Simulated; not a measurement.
Relaxation path of Li(Me) (intended: SMILES [Li][CH3]) (positions of Li1 and C2 exchanged). Method: PBE/def2-TZVP, restricted.

```xyz
5

Li     0.0814     0.0525     0.0740
C     -1.2491    -0.7499    -1.0477
H      0.6653    -0.6794     0.6438
H     -0.3175     0.7454     0.8212
H      0.8199     0.6313    -0.4912
```
Charge 0, spin multiplicity 1.

Energy above the end point at the optimiser's evaluations (trial steps that it rejected included):

```csv
evaluation,kcal/mol
1,415.19
2,339.45
4,254.83
5,214.33
7,126.93
8,78.49
10,23.51
11,18.23
13,4.42
14,0.15
16,0.00
17,0.00
```

Distances along the way (Å):

```json
[
 {"evaluation": "1", "C2–H4": "2.57", "C2–H3": "2.56", "C2–H5": "2.55"},
 {"evaluation": "4", "C2–H4": "2.34", "C2–H3": "2.20", "C2–H5": "2.14"},
 {"evaluation": "7", "C2–H4": "1.91", "C2–H3": "1.64", "C2–H5": "1.52"},
 {"evaluation": "10", "C2–H4": "1.13", "C2–H3": "1.12", "C2–H5": "1.12"},
 {"evaluation": "13", "C2–H4": "1.17", "C2–H3": "1.14", "C2–H5": "1.14"},
 {"evaluation": "17", "C2–H4": "1.11", "C2–H3": "1.11", "C2–H5": "1.11"}
]
```

Outcome: the intended bonds are there; minimum (C3v).
